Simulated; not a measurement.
The tin ion Sn+, 49 electrons, occupied as [Kr] 4d10 5s2 5p0.75 4f0.25 (fractional occupations, a model configuration).

Method: scalar-relativistic Kohn-Sham, PBEsol, spin-polarised, spherical densities, finite nucleus; open shells are filled with parallel spins first (spin-orbit coupling, left out, can overturn this in heavy ions); Fermi nuclear charge, rms radius 4.6519 fm; computed with a radial shooting solver on a logarithmic mesh with Libxc functionals.

Energy parts (eV):
| part | energy |
|---|---|
| total | -168001.942 |
| kinetic | 175385.029 |
| electron-nucleus | -405871.991 |
| Hartree | 66886.078 |
| exchange-correlation | -4401.058 |

Orbitals (lengths in bohr, moments of r in powers of bohr; <r^-3> diverges for s and p1/2; r(max) is where P^2 peaks; r(90%) holds 90 % of the orbital's charge):
orbital  occ.  eigenvalue (eV)      <r^4>   r(max)    <r^-3>  r(90%)
1s up       1        -29006.84  3.411e-06  0.01878         -  0.0522
1s down     1        -29006.82  3.410e-06  0.01878         -  0.0522
2s up       1        -4387.467  0.0005933   0.1061         -   0.194
2s down     1        -4387.463  0.0005933   0.1061         -   0.194
2p up       3        -3940.498  0.0004265  0.08496      4693   0.178
2p down     3        -3940.487  0.0004265  0.08496      4693   0.178
3s up       1        -854.1675    0.02652   0.3077         -   0.499
3s down     1        -854.1547    0.02652   0.3077         -   0.499
3p up       3        -708.0978    0.02806   0.3011     868.9   0.508
3p down     3        -708.0833    0.02806   0.3011     868.9   0.508
3d up       5        -483.0022    0.02553   0.2510     119.6   0.496
3d down     5        -482.9893    0.02553   0.2510     119.6   0.496
4s up       1        -143.3361     0.8581   0.7453         -    1.19
4s down     1        -143.3092     0.8574   0.7453         -    1.19
4p up       3         -99.1660      1.253   0.7881     157.0    1.30
4p down     3         -99.1352      1.250   0.7882     157.1    1.30
4d up       5         -35.3867      3.796   0.8870     14.60    1.71
4d down     5         -35.2989      3.712   0.8868     14.66    1.70
4f up    0.25          -1.7807      29620    10.85  0.001815    16.3
5s up       1         -19.5018      53.22    1.979         -    3.34
5s down     1         -18.8666      52.52    1.965         -    3.33
5p up    0.75         -11.7521      130.6    2.397     12.65    4.18
5p down     0         -11.0355      133.6    2.381     12.81    4.21

The highest occupied level is 4f up at -1.781 eV. The configuration is held as typed, so some empty levels lie below it. The density falls to 0.001 e/bohr^3 at r = 4.08 bohr. Spin moment in Bohr magnetons: 1. The spin density at the nucleus is -1.058 e/bohr^3 (1s -0.064, 2s 0.022, 3s 0.006, 4s 0.028, 5s -1.050). Summed over all electrons, <r^2> = 78.04 bohr^2, which gives a Langevin (diamagnetic) susceptibility term of -61.8 x 10^-6 cm^3/mol. The electron density at the nucleus is 1.963e+05 e/bohr^3 (large components only).

Run time: the run behind this took 0.44 s of wall time on one thread (processor not recorded).
